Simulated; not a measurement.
Task: Spin polarisation of the 2p1 shell in O3+. Start: [He] 2s2 2p(up 0.5, down 0.5); electrons of 2p are moved from spin down to spin up, other shells keep equal spins. Calculated with a radial shooting solver on a logarithmic mesh with Libxc functionals: scalar-relativistic Kohn-Sham, SCAN, spin-polarised, spherical densities, finite nucleus; meta-GGA in the generalised Kohn-Sham scheme; Fermi nuclear charge, rms radius of each element as measured or else 0.836 A^(1/3) + 0.57 fm. Estimate the energy gained and the exchange splitting at a moment of 0.75 Bohr magnetons.

Result: At moment 0.75 the spin-polarisation energy is -0.587 eV and the 2p exchange splitting 3.037 eV, that is 4.050 eV per Bohr magneton; E = -I m^2/4 would give I = 4.175 eV.

Of two timed runs behind this, the shorter took 0.2 s of wall time and the longer 0.39 s, on one thread (processor not recorded).
